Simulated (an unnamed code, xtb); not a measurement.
## Relative energy of two structures of C2HBSn

Structure I is a singlet given by its coordinates and structure II is a triplet given by its coordinates. Both are isolated molecules in the gas phase, relaxed with B3LYP-D3(BJ)/def2-SVP.

I (Å):

```xyz
5

C     0.5498   -1.2154   -0.1682
C     1.1646   -1.4131   -1.2997
B    -0.0894   -0.3762    0.8428
Sn    0.6785    0.9371   -0.9804
H    -0.6270   -0.4744    1.9042
```

Close contacts (Å): C1–C2 1.30, C1–B3 1.46, C1–Sn4 2.30, C2–Sn4 2.42, B3–Sn4 2.37, B3–H5 1.19.

II (Å):

```json
{"atom": "C", "x (Å)": "0.0000", "y (Å)": "0.0000", "z (Å)": "-1.5403"}
{"atom": "C", "x (Å)": "0.0000", "y (Å)": "0.0000", "z (Å)": "-0.3093"}
{"atom": "B", "x (Å)": "0.0000", "y (Å)": "0.0000", "z (Å)": "1.1552"}
{"atom": "Sn", "x (Å)": "0.0000", "y (Å)": "0.0000", "z (Å)": "3.3095"}
{"atom": "H", "x (Å)": "0.0000", "y (Å)": "0.0000", "z (Å)": "-2.6151"}
```

Close contacts (Å): C1–C2 1.23, C2–B3 1.46, B3–Sn4 2.15, C1–H5 1.07.

Estimate which is lower in electronic energy at CCSD(T)/def2-TZVPP, and by roughly how much.

The CCSD(T)/def2-TZVPP calculation puts structure I lower, by 5.4 kcal/mol.

Level by level:

| level | geometry | E(II) − E(I) (kcal/mol) | departure from the last row (kcal/mol) | job, with rough time for the two |
| --- | --- | --- | --- | --- |
| r2SCAN-D4/def2-SVP | GFN2-xTB | −4.5 | −9.9 | single point, 5.1 s |
| B3LYP-D3(BJ)/def2-SVP | B3LYP-D3(BJ)/def2-SVP | −2.4 | −7.8 | optimisation, 40 s |
| HF/def2-TZVPP | B3LYP-D3(BJ)/def2-SVP | −8.9 | −14.3 | part of the CCSD(T) run |
| MP2/def2-TZVPP | B3LYP-D3(BJ)/def2-SVP | +16.3 | +10.9 | part of the CCSD(T) run |
| CCSD(T)/def2-TZVPP | B3LYP-D3(BJ)/def2-SVP | +5.4 |  | single point, 2.1 min |

r2SCAN-D4/def2-SVP, B3LYP-D3(BJ)/def2-SVP, HF/def2-TZVPP put the two in the other order. The largest departure from CCSD(T)/def2-TZVPP is that of HF/def2-TZVPP, 14.3 kcal/mol. The triplet state of II needn't be its ground state.

With harmonic frequencies from B3LYP-D3(BJ)/def2-SVP (ideal gas, rigid rotor, one conformer each, 298.15 K, 1 atm): the zero-point term adds +1.4 kcal/mol; ΔH is +7.1 and ΔG +6.9 kcal/mol.

Open shells are spin-unrestricted, with notable spin contamination under HF/def2-TZVPP, MP2/def2-TZVPP, CCSD(T)/def2-TZVPP. The correlated steps freeze 7 core orbitals; the filled d shell of Sn is correlated, in a basis made for valence electrons. Atoms past krypton carry core potentials in the def2 sets and no spin–orbit term is included. ΔG holds the spin degeneracy. Run with the unnamed code, xtb 6.7.1; the last row on 1 thread of Arm Neoverse V2 on a shared host.

Wall times with 5 atoms in the input: unnamed code (9 runs), 0.5 to 75 s each. They ran on one thread of Arm Neoverse V2. The times give a sense of scale. The machines were shared, so the times are rough. The unnamed code was a development build.
